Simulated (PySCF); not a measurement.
A series of derivatives of CCC(=O)OC

Parent skeleton `[CH3:1][CH2:2][C:3](=[O:4])[O:5][CH3:6]`; one hydrogen on atom 1 is replaced by X. Hydrogens on one atom are averaged.

[PySCF 2.14.0 with density-fitted response routines: shielding tensors at PBE0/pcSseg-1 (GIAO); GFN2-xTB geometry; equivalent nuclei averaged; one computed conformer; in vacuum; non-relativistic]

Chemical shifts δ = σref − σ; TMS for $^{13}$C, $^{1}$H; H2O for $^{17}$O, all at this level.

Parent (X = H): C1 10.6, C2 30.3, C3 181.2, O4 438.6, O5 187.1, C6 53.6, H(C1) 1.12, H(C2) 2.34, H(C6) 3.85 ppm. Effects are Δδ = δ(X) − δ(H), positive for deshielding.

(1) Order these by the shift of C1, most shielded first.
A. X = OCOCH3
B. X = COCF3
C. X = Cl
D. X = F
E. X = SO3H

(2) Order these by the shift of H(C6), most shielded first.
A. X = OCOCH3
B. X = SO3H
C. X = SO3-

(3) Order these by the shift of H(C1), most shielded first.
A. X = F
B. X = COCF3
C. X = SO3H
D. X = SO3-
E. X = Cl
F. X = OCOCH3

Answers

(1) B (+23.8 ppm), C (+34.4 ppm), E (+45.5 ppm), A (+52.9 ppm), D (+72.0 ppm).

(2) C (-0.15 ppm), A (+0.02 ppm), B (+0.22 ppm).

(3) D (+1.36 ppm), B (+1.85 ppm), C (+2.20 ppm), E (+2.59 ppm), F (+3.33 ppm), A (+3.85 ppm).

Unscaled 17O shifts of doubly bonded oxygen tend to come out too high, by tens of ppm or more. Experimental scales use liquid or dissolved standards, which lie at an offset from isolated H2O (liquid H2O: subtract about 36 ppm).

Cost: 7 timed runs behind this (PBE0/pcSseg-1 NMR shielding; inputs of 14 to 20 atoms) took 8.8 to 61 s of wall time each (median 41 s), on one thread of Arm Neoverse V1 or Arm Neoverse V2 (where recorded). Some hosts were shared with other jobs, which can slow a run.
